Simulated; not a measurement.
The numbers below are computed, except where a source is named.
I+, configuration [Kr] 4d10 5s2 5p4. Code: a radial shooting solver on a logarithmic mesh with Libxc functionals. Model: scalar-relativistic Kohn-Sham, exchange-only r2SCAN, spin-polarised, spherical densities, finite nucleus; open shells are filled with parallel spins first (spin-orbit coupling, left out, can overturn this in heavy ions); meta-GGA in the generalised Kohn-Sham scheme; Fermi nuclear charge, rms radius 4.75 fm.

Local quantities along the radius. ELF = 1/(1 + alpha^2) is the electron localisation function; alpha = (tau - tau_W)/tau_unif compares the Pauli kinetic energy density with that of the uniform gas (summed over spins). tau is taken from the large components.

```
   r/bohr * ELF (the largest magnitude, 0.999, reaches the edge; | marks zero)
0.0009448 |                                                      *
  0.00126 |                                                      *
 0.001667 |                                                      *
 0.002224 |                                                      *
 0.002966 |                                                      *
 0.003956 |                                                      *
 0.005234 |                                                      *
 0.006981 |                                                      *
 0.009311 |                                                      *
  0.01242 |                                                     *
  0.01643 |                                                    *
  0.02192 |                                             *
  0.02923 |                            *
  0.03899 |                 *
  0.05158 |                      *
   0.0688 |                                     *
  0.09176 |                                        *
   0.1224 |                           *
   0.1619 |                 *
    0.216 |                                *
   0.2881 |                                         *
   0.3842 |                        *
   0.5084 |           *
    0.678 |                                      *
   0.9043 |                                       *
    1.206 |                   *
    1.596 |                *
    2.129 |                                       *
    2.839 |                                        *
    3.786 |                      *
     5.01 |  *
    6.682 *
```

On this mesh the ELF has minima near r = 0.039, 0.16, 0.44, 1.4 bohr, which separate the shells, and maxima near 0.079 (0.75), 0.29 (0.76), 0.78 (0.77), 2.5 (0.78).

The calculation behind this needed 0.21 s on one thread (processor not recorded).
